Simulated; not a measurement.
C₁₂H₈I, that is dibenziodolium with one electron more, relaxed as a doublet with UKS PBE-D4/def2-SVP, starting from the PBE-D4/def2-SVP geometry of the charge +1 singlet. Force threshold 0.03 eV/Å.

In the def2 sets I takes a core potential; there is no spin–orbit coupling.

Start:

```xyz
21

C    -0.677    2.742   -2.187
C    -1.386    1.544   -2.377
C    -1.162    0.436   -1.552
C    -0.216    0.493   -0.503
C     0.462    1.723   -0.366
C     0.276    2.851   -1.158
I     1.849    1.632    1.261
C     1.083   -0.361    1.419
C     1.506   -1.276    2.377
C     0.898   -2.544    2.341
C    -0.080   -2.838    1.377
C    -0.471   -1.881    0.434
C     0.108   -0.592    0.426
H    -0.858    3.609   -2.839
H    -2.127    1.473   -3.186
H    -1.726   -0.493   -1.716
H     0.833    3.786   -1.006
H     2.272   -1.042    3.129
H     1.201   -3.301    3.080
H    -0.546   -3.833    1.361
H    -1.239   -2.129   -0.314
```

**Question.** Estimate the energy that the relaxation releases and the steps that it takes.

**Answer.** 8.7 kcal/mol, in 5 steps; 38 s on 4 threads of Arm Neoverse V1 on a shared host. No frequencies were taken in this run, so the end may be a saddle point.

**Question.** Does the start keep its bonding and symmetry?

**Answer.** By distances, no bond broke or formed. The bond that changes most is I7–C8, from 2.14 to 2.29 Å (atoms count from 1). Point group C2v at the start, C2v at the end, both within 0.05 Å.

**Question.** Predict the relaxed structure.

**Answer.** 
Cartesian coordinates in Å:
```
C -0.6853 2.7297 -2.1918
C -1.3942 1.5292 -2.3799
C -1.1643 0.4257 -1.5480
C -0.2135 0.5023 -0.5035
C 0.4692 1.7148 -0.3518
C 0.2648 2.8267 -1.1590
I 1.9928 1.7598 1.3611
C 1.0828 -0.3441 1.4119
C 1.4880 -1.2779 2.3572
C 0.8880 -2.5500 2.3311
C -0.0918 -2.8417 1.3646
C -0.4783 -1.8772 0.4250
C 0.1126 -0.5920 0.4339
H -0.8719 3.5924 -2.8503
H -2.1373 1.4536 -3.1881
H -1.7289 -0.5053 -1.7107
H 0.8310 3.7588 -0.9953
H 2.2580 -1.0297 3.1067
H 1.1860 -3.3139 3.0661
H -0.5610 -3.8370 1.3444
H -1.2467 -2.1241 -0.3237
```
Bond lengths: 13 × C–C 1.39 to 1.48 Å; 2 × C–I 2.29 Å; 8 × C–H 1.10 Å.
